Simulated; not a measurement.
Reactions of `C#CB(C)C`.

Gas-phase electronic energies from the program, PBE0-D4/def2-TZVP geometries. CCSD(T)/CBS is the MP2 limit (def2-TZVPP, def2-QZVPP) plus CCSD(T) − MP2 in def2-TZVPP, frozen cores. This one scheme is used for every species, atoms too. Open shells (•) are unrestricted, without spin–orbit coupling. Spin–orbit coupling would lower the free atoms: a little for B, C. Each species was taken in one conformer, which may not be the lowest.

Task: Order these by ΔE at CCSD(T)/CBS, lowest first. (Best estimate.)
A. `C#CB(C)C` + HCl → `CB(C)Cl` + `C#C`
B. `C#CB(C)C` + NH₃ → `CB(C)N` + `C#C`
C. `C#CB(C)C` + `CC(O)F` → `C#COC(C)F` + `CBC`
D. `C#CB(C)C` + CH₄ → `CB(C)C` + `C#C`
E. `C#CB(C)C` + `CCl` → `C#CB(C)CCl` + CH₄
F. `C#CB(C)C` + H₂S → `CB(C)S` + `C#C`
G. `C#CB(C)C` → B• + 4 C• + 7 H•
H. `C#CB(C)C` + H–F → `C#CB(C)F` + CH₄

Result: H (-137.7 kJ/mol), B (-74.9 kJ/mol), A (-47.5 kJ/mol), F (-36.3 kJ/mol), E (-4.3 kJ/mol), D (+57.6 kJ/mol), C (+167.5 kJ/mol), G (+5008.5 kJ/mol).

Largest T1 diagnostic: 0.014, for B•.

Wall times of runs on species here: PBE0-D4/def2-TZVP vibrational analysis (15 runs), 1.2 s to 3.9 min each. They ran on 2 to 4 threads of various AMD EPYC, Arm Neoverse and Intel Xeon processors (where recorded). Some shared hosts; development build.
